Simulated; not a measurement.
Cartesian coordinates in Å:
```
C -0.2051 -2.0264 -0.5844
Sn 0.3271 -0.2468 0.5122
Al 2.4016 1.0609 -0.5080
Si -1.7564 1.2611 0.5976
H -1.0806 -2.4895 -0.1297
H -0.4322 -1.7695 -1.6189
H 0.6227 -2.7351 -0.5680
H 0.6330 -0.7249 2.1350
H 3.1992 2.1241 0.3629
H 2.8426 0.8259 -2.0177
H -1.5088 2.4685 1.4321
H -2.9268 0.5332 1.1605
H -2.1163 1.7186 -0.7736
```

Charge 0, multiplicity 1. Sn takes the def2 core potential.

(1) List the PBE0/def2-TZVPP orbital energies in eV (the Gaussian-basis code of the program). (An estimate is asked.)

Answers

(1) Computed: Occupied: -1802.48, -1528.18, -278.04, -144.84, -139.46, -114.03, -99.49, -99.48, -99.48, -94.09, -94.06, -94.04, -74.16, -73.95, -73.92, -27.85, -27.82, -27.77, -27.73, -27.72, -19.26, -15.20, -13.20, -11.49, -11.36, -11.18, -9.82, -9.80, -8.74, -8.33, -7.75, -7.01. Lowest empty: -2.19, -0.27, -0.02, 0.54, 0.93, 1.02, 1.18, 1.38.
